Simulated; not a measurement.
O4+, configuration [He] 2s2. All-electron calculation, scalar-relativistic Kohn-Sham, PBEsol, spin-polarised, spherical densities, point nucleus. Program: a radial shooting solver on a logarithmic mesh with Libxc functionals.

Unscreened Slater integrals over Kohn-Sham orbitals (hartree). They are taken over the spin-up orbitals.

integral,value
"F0(2s,2s)",0.96939
"F0(2s,1s)",1.3570
"G0(2s,1s)",0.11929
"F0(1s,1s)",4.7344

Time and hardware: the run behind this needed 0.06 s (wall time) on one thread (processor not recorded).
